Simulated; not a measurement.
Values are calculated unless marked as measured or tabulated.
Species: Po17+. Configuration: [Kr] 4d10 4f14 5s2 5p5 (the NIST ground configuration). Level of theory: scalar-relativistic Kohn-Sham, PBE, spin-unpolarised, spherical densities, point nucleus (a radial shooting solver on a logarithmic mesh with Libxc functionals).

Radial electron density D(r) = 4 pi r^2 rho(r):

r (bohr),D(r) (e/bohr)
0.002582,47.83
0.002935,55.12
0.003362,63.51
0.003852,72.41
0.004378,81.04
0.005016,90.16
0.005747,98.79
0.006531,106.0
0.007483,112.2
0.008505,116.2
0.009744,118.2
0.01116,117.7
0.01269,115.2
0.01454,111.2
0.01652,107.4
0.01893,104.7
0.02169,105.4
0.02465,110.1
0.02824,119.7
0.03235,132.9
0.03677,145.9
0.04212,156.6
0.04788,160.3
0.05485,156.0
0.06284,144.9
0.07142,133.0
0.08183,125.3
0.09375,127.2
0.1066,136.8
0.1221,148.1
0.1387,150.6
0.159,139.3
0.1821,117.1
0.207,96.79
0.2371,86.66
0.2695,89.98
0.3088,98.91
0.3538,101.2
0.4021,91.47
0.4606,71.85
0.5278,51.04
0.5998,36.11
0.6872,26.02
0.781,19.57
0.8948,13.56
1.025,8.034
1.165,4.028
1.335,1.511
1.529,0.4235
1.738,0.09434
1.991,0.01326
2.263,0.001420

D(r) has 4 maxima, at r = 0.0101, 0.0479, 0.134, 0.340 bohr, and minima at 0.0199, 0.0852, 0.243 bohr, inside which lie 1.87, 10.91, 30.19 electrons.

The calculation behind this needed 0.14 s on one thread (processor not recorded).
